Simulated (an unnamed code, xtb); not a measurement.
Final energies of C2H8F2Si2 (drawn as F[SiH2]CC[SiH2]F), multiplicity 1 in kcal/mol relative to the start "all coordinates scaled by 1.40", each level at its own relaxed geometry (xtb for GFN2-xTB, else the unnamed code in def2-TZVP; the unnamed code runs restricted). A few starts can't show that the lowest structure is among them.

The structure taken as zero, at PBE0/def2-TZVP:

```xyz
14

F      2.2328    -0.8240     1.3601
Si     1.6938     0.5787     0.7931
C      0.7417     0.2600    -0.7779
C     -0.3966    -0.7679    -0.6899
Si    -1.9320    -0.2282     0.2196
F     -2.4529     1.1479    -0.4242
H      0.8601     1.1856     1.8599
H      2.8715     1.4385     0.5170
H      1.4780    -0.0610    -1.5245
H      0.3661     1.2269    -1.1353
H     -0.7202    -1.0541    -1.6978
H     -0.0471    -1.6962    -0.2209
H     -1.6879     0.0324     1.6597
H     -3.0074    -1.2385     0.0608
```
Charge 0, spin multiplicity 1.

Some of these ends are very flat (a mode under 20 cm⁻¹), so their symmetry is not resolved and earns no star.

```
start                                                                                              ends at PBE0 as  GFN2-xTB   PBE  PBE0
---------------------------------  -------------------------------------------------------------------------------  --------  ----  ----
all coordinates scaled by 1.40                                                                     same bonds (C2)       0.0   0.0   0.0
positions of Si2 and C4 exchanged                                                            FCC[SiH2][SiH2]F (C1)      45.9  45.2  47.4
H8 moved onto C3                   complex of C2H7FSi + FHSi (closest contact Si···H 2.4 Å), CC[SiH2]F.F[SiH] (C1)      37.0  41.6  45.6
```

H8 moved onto C3 at PBE0: Distances between the pieces and their soft modes are only loosely converged.
